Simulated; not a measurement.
One start relaxed at several levels (unnamed code in def2-TZVP; correlated levels with the program's default frozen cores; the program runs unrestricted): OSc, multiplicity 2.

```xyz
2

Sc     0.0630    -0.0524    -0.8482
O     -0.0630     0.0524     0.8482
```
Charge 0, spin multiplicity 2.

CCSD(T) started from a stationary point reached with PBE0/def2-TZVP. Bonds are judged by distance (1.2 times the sum of covalent radii, 1.32 for bridging hydrogen, 1.5 where pieces are held stiffly; atoms across a flat four-ring of two O, N, S or halogen bridges, and doubly bridged s-block atoms, are not joined).

The multiplicity alone is fixed; the levels may sit in different spatial states.

| level | first stationary point | lowering from it (kcal/mol) | final structure | point group | O–Sc bonds (Å) | lowest mode (cm⁻¹) | rough cost (core-s, shared machine) |
|---|---|---|---|---|---|---|---|
| PBE | minimum | 0.0 | same bonds | C∞v | 1.666 | 979 | 40 |
| r2SCAN | minimum | 0.0 | same bonds | C∞v | 1.660 | 1006 | 80 |
| B3LYP (VWN5) | minimum | 0.0 | same bonds | C∞v | 1.662 | 1004 | 60 |
| PBE0 | minimum | 0.0 | same bonds | C∞v | 1.648 | 1028 | 60 |
| CCSD(T) | minimum | 0.0 | same bonds | C∞v | 1.685 | 972 | 1000 (from a pre-relaxed start) |

No other multiplicity that converged ends lower.
PBE, r2SCAN, B3LYP (VWN5), PBE0: At the end point <S²> = 0.75.
CCSD(T): At the end point <S²> of the reference = 0.76.
CCSD(T): Frozen core orbitals: 6, fewer than the noble-gas cores hold.
